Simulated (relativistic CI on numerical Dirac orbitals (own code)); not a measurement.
Radial Dirac CI calculation of Bh XLVI.

Command:

```sh
python run_levels.py task.json out
```

Input:

```
atom Bh  Z=107  charge=45  electrons=62
nucleus A=270  rms_radius_fm=5.9733
hamiltonian dirac-coulomb  breit=on  qed=on  c_scale=1
orbitals kli  potential=per-configuration
slater_scale 1
correlation none
mixing on
grid step=0.0125 r_max=4.4
scf mixing=0.2 start=thomas-fermi max_iterations=150 tolerance=2e-08 node_fill=0.2
configurations
  [Kr] 4d10 4f14 5s2
end
```

Output:

```
SCF 1: [Kr] 4d10 4f14 5s2
 iter      energy (Ha)   residual   last orbital (Ha)
    1    -40409.833631   5.27e+00    -69.49302
    2    -40523.589573   3.55e+00    -71.81637
    3    -40649.394966   4.43e-01    -76.36725
    4    -40653.462082   2.49e-01    -76.91996
    5    -40654.107863   3.92e-02    -76.51806
    6    -40654.088361   6.63e-03    -76.41309
    7    -40654.088465   7.52e-04    -76.38883
    8    -40654.088564   4.02e-04    -76.38984
    9    -40654.088626   2.71e-06    -76.39154
   10    -40654.088626   1.36e-06    -76.39154
   11    -40654.088626   2.12e-08    -76.39153
   12    -40654.088626   5.87e-09    -76.39153
orbital energies (Ha): 4s -150.1618  4p1/2 -142.2059  4p3/2 -120.9263  4d3/2 -108.5671  4d5/2 -104.8838  4f5/2 -88.8443  4f7/2 -87.7487  5s -76.3915
configuration averages (Ha): Dirac-Coulomb, Breit, QED
  5s2                         -40654.088626   65.483496   47.779542
levels: no., configuration, term, J, E (cm-1), weight
   1 5s2                    1S   0                0.0  1.00
lowest total energy -40540.825588 Ha
end: converged
```

Against the reference input this run has: start potential thomas-fermi, node fill of the KLI weights 0.2, SCF mixing 0.2. The reference run ends at -40540.779307 Ha with Breit and QED terms.
